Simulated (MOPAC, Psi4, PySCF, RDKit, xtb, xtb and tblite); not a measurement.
Two geometries of SMILES [SiH2](Cl)[SiH2]C#C (C₂H₅ClSi₂), relaxed at GFN2-xTB with one dihedral held; other torsions can differ between them too.

Structure A

```
10

C      2.6848    -0.7486    -0.3006
C      1.7036    -0.0809    -0.1052
Si     0.1839     0.9293     0.2047
Si    -1.6823    -0.4307     0.0059
Cl    -2.7336    -0.4693     1.7445
H      3.5455    -1.3295    -0.4731
H      0.3639     1.5409     1.5290
H      0.1988     2.0059    -0.7974
H     -2.6282     0.0312    -1.0136
H     -1.3776    -1.8287    -0.3032
```

Structure B

```
10

C     -2.7017    -0.7258    -0.3409
C     -1.7156    -0.0697    -0.1308
Si    -0.1830     0.9210     0.1790
Si     1.6895    -0.4327     0.0019
Cl     2.3911    -0.4561    -1.9037
H     -3.5672    -1.2969    -0.5224
H     -0.3206     1.4714     1.5356
H     -0.2243     2.0391    -0.7743
H      1.4522    -1.8333     0.3559
H      2.8091     0.0273     0.8282
```

### Question
Which is lower in energy at the level DF-MP2 (frozen core)/cc-pVTZ // GFN2-xTB (Psi4 1.11), and by how much?

### Answer
B is lower, by 2.39 kJ/mol (dihedral C2–Si3–Si4–Cl5: 120° in A, 90° in B).

E(B) − E(A) in kJ/mol at the other levels, on the same two geometries: GFN2-xTB (xtb and tblite) 0.25; MMFF94 // GFN2-xTB (RDKit) -2.82; PBE0/def2-TZVP // GFN2-xTB (Psi4) -1.89; PBE0-D3(BJ)/def2-TZVP // GFN2-xTB (Psi4) -1.97; PBE/def2-TZVP // GFN2-xTB (Psi4) -1.92; PBE-D3(BJ)/def2-TZVP // GFN2-xTB (Psi4) -1.98; wB97X-D/def2-TZVP // GFN2-xTB (Psi4) -1.98; HF/cc-pVTZ // GFN2-xTB (Psi4) -2.05; UFF // GFN2-xTB (RDKit) -2.87; PM7, restricted, heats of formation // GFN2-xTB (MOPAC) -1.85; PM6, restricted, heats of formation // GFN2-xTB (MOPAC) -1.14; GFN1-xTB // GFN2-xTB (xtb) -1.14; restricted B3LYP/6-31G*, spherical d, density fitting // GFN2-xTB (PySCF) -2.08; restricted B3LYP/6-311+G**, spherical d, density fitting // GFN2-xTB (PySCF) -1.56; restricted M06-2X/6-31G*, spherical d, density fitting // GFN2-xTB (PySCF) -1.66; restricted Hartree-Fock/3-21G // GFN2-xTB (PySCF) -1.52.

MMFF94 has few fitted parameters for silicon.
